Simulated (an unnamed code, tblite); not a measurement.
Cost and result up the ladder for CdMe(vinyl) (C3H6Cd) (10 atoms). Total charge 0; singlet. Geometry: PBE-D4/def2-SVP.

```
atom    x (Å)    y (Å)    z (Å)
 Cd1  -0.2728   0.3412  -0.3473
  C2  -1.2001   0.3721  -2.2529
  H3  -1.9975  -0.3957  -2.3126
  H4  -0.4594   0.1682  -3.0521
  H5  -1.6573   1.3631  -2.4478
  C6   0.6550   0.2931   1.5466
  C7   1.2462  -0.7989   2.0757
  H8   0.6697   1.2132   2.1639
  H9   1.2927  -1.7708   1.5517
 H10   1.7237  -0.7856   3.0748
```

The unnamed code on 4 threads of Arm Neoverse V1 on a shared host; xTB runs through tblite. Times are rough, summed over both states, and most runs start from the orbitals of an earlier one. PBE0-D4/def2-TZVP serves as the yardstick here, not as an exact answer. The other state is a triplet.

In the def2 sets Cd takes a core potential; there is no spin–orbit coupling. The xTB rows come from tblite.

xTB has no spin-polarisation term.

```json
{"level": "GFN2-xTB", "functions": "22", "vertical triplet (eV)": "4.20", "difference from PBE0-D4/def2-TZVP (eV)": "0.23"}
{"level": "GFN1-xTB", "functions": "28", "vertical triplet (eV)": "4.19", "difference from PBE0-D4/def2-TZVP (eV)": "0.22"}
{"level": "PBE0-D4/def2-TZVP", "functions": "169", "wall time": "5.3 s", "vertical triplet (eV)": "3.97", "difference from PBE0-D4/def2-TZVP (eV)": "0.00"}
{"level": "PBE-D4/def2-TZVP", "functions": "169", "wall time": "6.8 s", "vertical triplet (eV)": "4.15", "difference from PBE0-D4/def2-TZVP (eV)": "0.17"}
{"level": "r2SCAN-D4/def2-TZVP (with forces)", "functions": "169", "wall time": "9.5 s", "vertical triplet (eV)": "3.84", "difference from PBE0-D4/def2-TZVP (eV)": "-0.13"}
```
